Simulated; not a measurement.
The iridium ion Ir4+, 73 electrons, occupied as [Xe] 4f14 5d5 (the NIST ground configuration). All-electron calculation, Dirac Kohn-Sham, HCTH/407, spin-unpolarised, spherical densities, finite nucleus; open shells are shared between the two j in proportion to 2j + 1; Fermi nuclear charge, rms radius 5.4032 fm. Program: a radial shooting solver on a logarithmic mesh with Libxc functionals.

Radial electron density D(r) = 4 pi r^2 rho(r):

| r (bohr) | D(r) (e/bohr) |
|---|---|
| 0.001191 | 12.22 |
| 0.001602 | 18.73 |
| 0.002154 | 28.09 |
| 0.002919 | 41.30 |
| 0.003924 | 57.74 |
| 0.005318 | 77.11 |
| 0.00715 | 95.27 |
| 0.009613 | 107.8 |
| 0.01303 | 110.1 |
| 0.01752 | 103.1 |
| 0.02355 | 97.91 |
| 0.03192 | 109.2 |
| 0.04291 | 133.2 |
| 0.05769 | 141.3 |
| 0.07819 | 120.4 |
| 0.1051 | 113.1 |
| 0.1425 | 131.4 |
| 0.1915 | 110.7 |
| 0.2575 | 72.49 |
| 0.349 | 80.94 |
| 0.4692 | 74.46 |
| 0.6309 | 39.59 |
| 0.855 | 21.89 |
| 1.15 | 14.73 |
| 1.546 | 6.830 |
| 2.095 | 1.846 |
| 2.816 | 0.3064 |
| 3.817 | 0.02005 |
| 5.131 | 0.0003701 |

D(r) has 4 maxima, at r = 0.0118, 0.0537, 0.149, 0.390 bohr, and minima at 0.0232, 0.0963, 0.277 bohr, inside which lie 2.03, 11.09, 30.00 electrons.

Time and hardware: the run behind this took 0.19 s of wall time on one thread (processor not recorded).
